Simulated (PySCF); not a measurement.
Compound: C6H6OP2.
SMILES with atom numbers: `[CH3:1][C:2](=[O:3])[c:4]1[p:5][cH:6][cH:7][cH:8][p:9]1`

Structure used (GFN2-xTB), in Å, numbered top down from 1:
```xyz
15
C6H6OP2 angstrom
C      2.7665    0.6751   -0.1305
C      1.8348   -0.4718   -0.4075
O      2.2190   -1.5435   -0.8321
C      0.3965   -0.2786   -0.1513
P     -0.4725   -1.7441   -0.5669
C     -2.1148   -1.3138   -0.2003
C     -2.6127   -0.1264    0.2985
C     -1.8793    1.0013    0.6138
P     -0.1706    1.2472    0.4737
H      2.6973    0.9622    0.9173
H      2.4843    1.5330   -0.7385
H      3.7875    0.3831   -0.3622
H     -2.8333   -2.1014   -0.3951
H     -3.6843   -0.0708    0.4592
H     -2.4228    1.8565    0.9999
```

NICS is the negative of the GIAO shielding at a point without a nucleus: at the ring centre (0) and 1 Å above and below it (1); zz is the component along the ring normal. Level: GIAO PBE0/pcSseg-1 (PySCF, non-relativistic, gas phase) on the GFN2-xTB geometry, one conformer.

Ring bond lengths (Å), with Mayer bond orders in brackets: C4–P5 1.754 (1.27), P5–C6 1.737 (1.29), C6–C7 1.381 (1.45), C7–C8 1.382 (1.46), C8–P9 1.732 (1.32), P9–C4 1.744 (1.25).

**Question.** Give the NICS values of each ring in ppm.

**Answer.** 
```
             ring                                                 type  NICS(0)  NICS(1), two faces  NICS(1)zz, two faces  rms pucker (Å)  centre to ring atoms, mean (Å)
C4–P5–C6–C7–C8–P9  6-membered ring with 2 P; formal bonds all aromatic     -6.1         -9.7 / -9.7         -23.5 / -23.5            0.00                            1.61
```

**Question.** What can be read from them?

**Answer.** 
- C4–P5–C6–C7–C8–P9: mean NICS(1)zz -23.5 ppm, shielded.

**Question.** And the bond-length index? HOMA takes Krygowski's 1993 parameters.

**Answer.** 
- C4–P5–C6–C7–C8–P9: HOMA 0.84; the largest term is that of C4–P5, α(R − Ropt)² = 0.37.

**Question.** List the ring angles and the Hirshfeld charges of the ring atoms.

**Answer.** 
- C4–P5–C6–C7–C8–P9: C4 130.9° (-0.140 e), P5 102.2° (+0.151 e), C6 129.1° (-0.103 e), C7 126.4° (-0.027 e), C8 128.4° (-0.102 e), P9 103.0° (+0.133 e); sum 720.0° against 720° for a flat convex ring.

Time and hardware: the PBE0/pcSseg-1 NMR shielding run behind this (15 atoms in its input) took 46 s (wall time) on one thread of Arm Neoverse V1, with a peak memory of 0.86 GiB. The host was shared, so the time is rough.
